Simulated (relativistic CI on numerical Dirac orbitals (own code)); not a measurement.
# Radial parameters of Og XLIX

Method of calculation: Dirac-Coulomb-Breit CI, KLI orbitals optimised for each configuration, model QED, unscaled Slater integrals (own radial code, finite nucleus).

Slater integrals F^k, G^k are unscaled and averaged over j, outside the closed core [Kr] 4d10 4f14; ζ comes from projecting the Hamiltonian with its Breit term on Σ l·s of the shell.

- 5s2.5p6.5d2: F^2(5d,5d) = 218940, F^4(5d,5d) = 151980, ζ(5d) = 183200 cm⁻¹; <r>(5d) = 0.4681, <r^2>(5d) = 0.2471 (bohr units).
- 5s2.5p6.5d.5f: ζ(5d) = 183410, F^2(5d,5f) = 213180, F^4(5d,5f) = 146490, G^1(5d,5f) = 259260, G^3(5d,5f) = 168950, G^5(5d,5f) = 124730, ζ(5f) = 36249 cm⁻¹; <r>(5d) = 0.4682, <r^2>(5d) = 0.2472, <r>(5f) = 0.48, <r^2>(5f) = 0.2616 (bohr units).
- 5s2.5p5.5d3: ζ(5p) = 1.9942e+06, F^2(5d,5d) = 219020, F^4(5d,5d) = 152030, F^2(5p,5d) = 224080, G^1(5p,5d) = 269690, G^3(5p,5d) = 173290, ζ(5d) = 183870 cm⁻¹; <r>(5p) = 0.4321, <r^2>(5p) = 0.2104, <r>(5d) = 0.4679, <r^2>(5d) = 0.2469 (bohr units).

(1) Give the Racah parameters of the d shell in 5s2.5p6.5d2.

Averages of the first 10 configurations, taken without configuration mixing, which lowers the lowest level and can move excited configurations by several eV; other configurations of the list can lie among them:

```
 Configuration  Parity  States  Average energy above the lowest level (eV)
   5s2.5p6.5d2    even      45                                        72.7
 5s2.5p6.5d.5f     odd     140                                       345.5
   5s2.5p5.5d3     odd     720                                       423.6
 5s2.5p6.5d.5g    even     180                                       590.3
 5s2.5p6.5d.6s    even      20                                       437.6
5s2.5p5.5d2.5f    even    3780                                       694.3
    5s.5p6.5d3    even     240                                       806.7
 5s2.5p6.5f.6s     odd      28                                       711.7
5s2.5p5.5d2.5g     odd    4860                                       939.2
 5s2.5p6.5d.6p     odd      60                                       615.0
```

## Answers

(1) B = F²/49 − 5F⁴/441 = 2745 cm⁻¹ and C = 35F⁴/441 = 12062 cm⁻¹.

The run behind this took 1.3 s of wall time on one thread of Intel Xeon 6975P-C (Granite Rapids). The host was shared with other jobs.
